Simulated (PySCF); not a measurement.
Field gradients from PBE0/pcSseg-1 densities (PySCF, non-relativistic) at GFN2-xTB geometries, isolated species, one conformer each; χzz is the principal value of largest magnitude, with Q(14N) = 0.02044 b, Q(35Cl) = −0.0817 b. GFN2-xTB bond lengths can be off by several hundredths of an ångström, more for odd bonds, and the gradients follow them. With a basis this small, the couplings can be 20 % off.

**Question.** These 14N couplings (χzz in MHz, η) are listed in rising order: (-5.147, 0.00); (-4.688, 0.42); (-2.622, 0.21); (-2.224, 0.62). Assign them to: N9 (pyrrole-type nitrogen) in `[CH3:1][C:2](=[O:3])[c:4]1[n:5][n:6][c:7]([CH3:8])[n:9]1[CH3:10]`; N5 (pyridine-type nitrogen) in `[CH2:1]=[CH:2][n:3]1[n:4][n:5][c:6]([CH3:7])[c:8]1[O:9][CH3:10]`; the silicon-bound nitrogen of `CN[Si@@H]1O[SiH2]O[Si@H](O)O1`; N4 (pyrrole-type nitrogen) in `[CH3:1][CH:2]([CH3:3])[n:4]1[n:5][n:6][cH:7][c:8]1[CH:9]=[O:10]`.

**Answer.** -5.147 MHz, η 0.00: N5 (pyridine-type nitrogen) in `[CH2:1]=[CH:2][n:3]1[n:4][n:5][c:6]([CH3:7])[c:8]1[O:9][CH3:10]`; -4.688 MHz, η 0.42: the silicon-bound nitrogen of `CN[Si@@H]1O[SiH2]O[Si@H](O)O1`; -2.622 MHz, η 0.21: N9 (pyrrole-type nitrogen) in `[CH3:1][C:2](=[O:3])[c:4]1[n:5][n:6][c:7]([CH3:8])[n:9]1[CH3:10]`; -2.224 MHz, η 0.62: N4 (pyrrole-type nitrogen) in `[CH3:1][CH:2]([CH3:3])[n:4]1[n:5][n:6][cH:7][c:8]1[CH:9]=[O:10]`.

**Question.** These 35Cl couplings (χzz in MHz, η) are listed in rising order: (-84.34, 0.03); (-77.64, 0.03); (-71.51, 0.12). Assign them to: Cl1 (alkyl chlorine) in `[Cl:1][CH2:2][C@@H:3]1[CH2:4][C@@:5]1([Cl:6])[CH:7]([Cl:8])[Cl:9]`; the vinyl chlorine of `[SiH3]C/C=C\Cl`; the chlorine of a CCl3 group of `C#C/C(F)=C(/C)C(Cl)(Cl)Cl`.

**Answer.** -84.34 MHz, η 0.03: the chlorine of a CCl3 group of `C#C/C(F)=C(/C)C(Cl)(Cl)Cl`; -77.64 MHz, η 0.03: Cl1 (alkyl chlorine) in `[Cl:1][CH2:2][C@@H:3]1[CH2:4][C@@:5]1([Cl:6])[CH:7]([Cl:8])[Cl:9]`; -71.51 MHz, η 0.12: the vinyl chlorine of `[SiH3]C/C=C\Cl`.

All sites together:

| nucleus | site | Vzz (au) | η | χzz (MHz) |
| --- | --- | --- | --- | --- |
| 14N | N9 (pyrrole-type nitrogen) in [CH3:1][C:2](=[O:3])[c:4]1[n:5][n:6][c:7]([CH3:8])[n:9]1[CH3:10] | -0.546 | 0.21 | -2.622 |
| 14N | N5 (pyridine-type nitrogen) in [CH2:1]=[CH:2][n:3]1[n:4][n:5][c:6]([CH3:7])[c:8]1[O:9][CH3:10] | -1.072 | 0.00 | -5.147 |
| 14N | the silicon-bound nitrogen of CN[Si@@H]1O[SiH2]O[Si@H](O)O1 | -0.976 | 0.42 | -4.688 |
| 14N | N4 (pyrrole-type nitrogen) in [CH3:1][CH:2]([CH3:3])[n:4]1[n:5][n:6][cH:7][c:8]1[CH:9]=[O:10] | -0.463 | 0.62 | -2.224 |
| 35Cl | Cl1 (alkyl chlorine) in [Cl:1][CH2:2][C@@H:3]1[CH2:4][C@@:5]1([Cl:6])[CH:7]([Cl:8])[Cl:9] | 4.045 | 0.03 | -77.64 |
| 35Cl | the vinyl chlorine of [SiH3]C/C=C\Cl | 3.725 | 0.12 | -71.51 |
| 35Cl | the chlorine of a CCl3 group of C#C/C(F)=C(/C)C(Cl)(Cl)Cl | 4.394 | 0.03 | -84.34 |

Cost: 7 timed runs behind this (PBE0/pcSseg-1 NMR shielding; inputs of 12 to 19 atoms) needed 40 s to 2.6 min of wall time each (median 53 s), on one thread of Arm Neoverse V1 or Intel Xeon at 2.5 GHz (where recorded). Some hosts were shared with other jobs, which can slow a run.
